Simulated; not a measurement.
The numbers below are computed, except where a source is named.
The germanium ion Ge23+, 9 electrons, occupied as [He] 2s2 2p5 (the NIST ground configuration).

Level of theory: scalar-relativistic Kohn-Sham, PBE, spin-polarised, spherical densities, finite nucleus; open shells are filled with parallel spins first; Fermi nuclear charge, rms radius 4.0742 fm (a radial shooting solver on a logarithmic mesh with Libxc functionals).

Energy parts (eV):
part                       energy
total                  -46899.595
kinetic                 47905.820
electron-nucleus      -100473.941
Hartree                  6948.619
exchange-correlation    -1280.093

Orbitals (lengths in bohr, moments of r in powers of bohr):
| orbital | occ. | eigenvalue (eV) | <r^4> |
|---|---|---|---|
| 1s up | 1 | -12110.04 | 0.00002258 |
| 1s down | 1 | -12104.64 | 0.00002254 |
| 2s up | 1 | -2414.798 | 0.004001 |
| 2s down | 1 | -2405.945 | 0.004028 |
| 2p up | 3 | -2261.840 | 0.002802 |
| 2p down | 2 | -2251.192 | 0.002829 |

The highest occupied level is 2p down at -2251.2 eV. For comparison, the ionisation energy in NIST's Atomic Spectra Database is 2304 eV (semi-empirical). In exact Kohn-Sham theory the highest level is minus the ionisation energy, but local and semilocal functionals leave it too shallow, through self-interaction and a potential that decays too fast; potentials with the right tail come closer. The density falls to 0.001 e/bohr^3 at r = 0.70 bohr. The electron density at the nucleus is 3.186e+04 e/bohr^3 (large components only). Spin moment in Bohr magnetons: 1. Summed over all electrons, <r^2> = 0.2936 bohr^2, which gives a Langevin (diamagnetic) susceptibility term of -0.233 x 10^-6 cm^3/mol.

The calculation behind this took 0.09 s (wall time) on one thread (processor not recorded).
